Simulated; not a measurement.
Reactions of C2H10SiSn (`[CH3][SnH2][CH2][SiH3]`).

Program: an electronic-structure code. Geometries: PBE0-D4/def2-TZVP. ΔE: electronic, gas phase. CCSD(T)/CBS adds triple-zeta CCSD(T) − MP2 to the extrapolated MP2 energy (def2 sets, frozen cores). This one scheme is used for every species. Functionals use def2-TZVPP. B3LYP here is the variant with VWN-RPA as its local correlation; programs differ in this. Elements past krypton have def2 core potentials. For I, Sn outer-core shells are correlated without core-valence functions, which leaves a few kJ/mol of doubt a bond. One conformer a species, not always the lowest.

| reaction | PBE-D4 (kcal/mol) | CCSD/CBS(def2) (kcal/mol) | B3LYP-D4 (kcal/mol) | HF/CBS(def2) (kcal/mol) | CCSD(T)/CBS(def2) (kcal/mol) |
| --- | --- | --- | --- | --- | --- |
| `[CH3][SnH2][CH2][SiH3]` + `C#CN` → `NC#C[SiH3]` + `[CH3][SnH2][CH3]` | -10.1 | -9.0 | -10.3 | -11.8 | -8.9 |
| `[CH3][SnH2][CH2][SiH3]` + `C=C(F)C(=C)F` → `C=[C](F)[SnH2][CH3]` + `C=C(F)C[SiH3]` | 7.4 | 7.2 | 7.2 | 6.7 | 7.4 |
| `[CH3][SnH2][CH2][SiH3]` + `N=CO` → `[CH3][SnH2][O]C=N` + `C[SiH3]` | -7.5 | -7.2 | -8.9 | -9.8 | -7.3 |
| `[CH3][SnH2][CH2][SiH3]` + `[SiH3]I` → `[CH3][SnH3]` + `[SiH3]C[SiH2]I` | -5.7 | -3.9 | -5.4 | -5.5 | -3.7 |
| `[CH3][SnH2][CH2][SiH3]` + HI → `[SiH3]CI` + `[CH3][SnH3]` | 8.4 | 9.5 | 8.4 | 7.4 | 9.5 |
| `[CH3][SnH2][CH2][SiH3]` + `BCC(B)O` → `BCC(O)[SiH3]` + `B[CH2][SnH2][CH3]` | -4.9 | -3.6 | -4.2 | -1.8 | -4.0 |
| `[CH3][SnH2][CH2][SiH3]` + H₂ → `[CH3][SnH3]` + `C[SiH3]` | -7.4 | -6.9 | -8.3 | -14.8 | -5.4 |
| `[CH3][SnH2][CH2][SiH3]` + `Cl[CH2][SnH3]` → `[SiH3][SnH2][CH2]Cl` + `[CH3][SnH2][CH3]` | -8.1 | -6.5 | -6.8 | -5.0 | -6.5 |
| `[CH3][SnH2][CH2][SiH3]` + `[SiH3]Cl` → `[CH3][SnH2][SiH2]Cl` + `C[SiH3]` | -11.4 | -7.9 | -9.9 | -8.0 | -7.7 |
| `[CH3][SnH2][CH2][SiH3]` + `C=C` → `C=[CH][SnH2][CH3]` + `C[SiH3]` | 1.3 | 2.1 | 1.4 | 0.9 | 2.1 |

Largest T1 diagnostic: 0.014, for `[CH3][SnH2][O]C=N`.

Wall-clock times of runs on species here (2 to 14 atoms): PBE-D4/def2-TZVPP single point (25 runs), 0.1 to 5 s each on 2 to 4 threads, plus one NVIDIA H100 GPU for one of the runs; CCSD(T)/def2-TZVPP single point (25 runs), 0.1 s to 9.9 min each on 2 to 4 threads, plus one NVIDIA H100 GPU for one of the runs. They ran on various AMD EPYC, Arm Neoverse and Intel Xeon processors (where recorded). Some hosts and some GPUs were shared, and the program was a development build.
